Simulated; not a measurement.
The americium ion Am90+, 5 electrons, occupied as [He] 2s2 2p1. Calculated with a radial shooting solver on a logarithmic mesh with Libxc functionals: non-relativistic Kohn-Sham, LB94 model potential, spin-polarised, spherical densities, point nucleus; open shells are filled with parallel spins first (spin-orbit coupling, left out, can overturn this in heavy ions); relativity is left out, which matters for an element this heavy.

Radial electron density D(r) = 4 pi r^2 rho(r):

r (bohr)  D(r) (e/bohr)  spin D(r)
0.001373          11.06    0.00181
0.001663          15.36    0.00317
0.002015          21.08    0.00573
0.002442          28.53     0.0107
0.002958          37.95     0.0202
0.003585          49.43     0.0388
0.004343          62.76     0.0750
0.005221          76.64      0.141
0.006326          90.99      0.269
0.007665          103.2      0.505
0.009287          110.8      0.928
0.01125           111.4       1.66
0.01363           103.5       2.85
0.01652           88.00       4.67
0.02002           68.84       7.25
0.02406           52.58       10.4
0.02916           43.25       13.9
0.03533           43.48       16.8
0.0428            49.23       18.1
0.05186           52.52       16.8
0.06284           47.08       13.1
0.07614           33.34       8.22
0.09226           17.80       3.99
0.1109            7.137       1.48
0.1344            1.869      0.365
0.1628           0.3057     0.0568
0.1973          0.02844    0.00507

D(r) has 2 maxima, at r = 0.0104, 0.0515 bohr, and minima at 0.0318 bohr, inside which lie 2.20 electrons.

Timing: the run behind this took 0.06 s (wall time) on one thread (processor not recorded).
